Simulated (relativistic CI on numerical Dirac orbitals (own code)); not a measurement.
## What each ingredient does to the levels of Fm⁷⁶⁺

Base calculation: Dirac-Coulomb-Breit CI, orbitals from a KLI potential per configuration, a model potential for QED, unscaled Slater integrals.

Configuration list (outside the closed core [Ne]): 3s2 3p6 3d6, 3s2 3p5 3d7, 3s2 3p4 3d8, 3s 3p6 3d7, 3p6 3d8, 3s 3p5 3d8, 3s2 3p6 3d5 4s, 3s2 3p6 3d5 4p, 3s2 3p4 3d7 4s, 3s2 3p6 3d5 4d, 3s2 3p5 3d6 4s, 3s2 3p4 3d7 4p, 3s2 3p6 3d5 4f, 3s2 3p4 3d7 4d, 3s2 3p5 3d6 4p, 3s2 3p6 3d4 4s2, 3s 3p5 3d7 4s, 3s2 3p5 3d6 4d, 3s 3p6 3d6 4s, 3s2 3p6 3d5 5s, 3s2 3p5 3d5 4s2, 3p6 3d7 4s, 3p6 3d7 4d, 3s 3p6 3d5 4s2. Levels of other configurations are missing.

The lowest level and the first level of each name with at least 55 % of one term (blank where a level has no safe partner in the second run):

| Level | Base (eV) | Shift (eV) |
| --- | --- | --- |
| 3s2 3p6 3d6 3F_4 | 0.00 | 0.00 |
| 3s2 3p6 3d6 3P_0 | 44.43 | +2.09 |
| 3s2 3p6 3d6 3H_6 | 290.61 | -1.46 |
| 3s2 3p6 3d6 3G_5 | 291.75 | -1.09 |
| 3s2 3p6 3d6 3F_3 | 330.96 | +0.47 |
| 3s2 3p6 3d6 3P_1 | 331.12 | +0.72 |
| 3s2 3p6 3d6 5D_2 | 570.40 | -0.65 |
| 3s2 3p6 3d6 5D_0 | 574.11 | -0.45 |
| 3s2 3p6 3d6 3H_5 | 582.28 | -1.39 |
| 3s2 3p6 3d6 1I_6 | 585.32 | -1.71 |
| 3s2 3p6 3d6 1S_0 | 681.08 | +2.13 |
| 3s2 3p5 3d7 5G°_6 | 767.31 |  |
| 3s2 3p5 3d7 3P°_0 | 785.09 |  |
| 3s2 3p5 3d7 3F°_4 | 808.73 |  |
| 3s2 3p5 3d7 5G°_5 | 1058.69 |  |
| 3s2 3p5 3d7 3I°_7 | 1084.07 |  |

At this charge energies of transitions that change n are usually good to better than 1 %, and those within a shell (Δn = 0) to a few per cent.

Q: One thing was changed in a second run, which moved the levels as shown. Which?
A. QED terms removed
B. Breit term removed
C. only the first configuration

A: C. Only the first configuration. With fewer configurations the levels that remain lose their mixing partners.

LS names give the leading component of a level, which can be under half, so a name can repeat, a term be missing and a line seem to break the LS rules.

Of two timed runs behind this, the shorter needed 0.03 s of wall time and the longer 11 s, on one thread (processor not recorded).
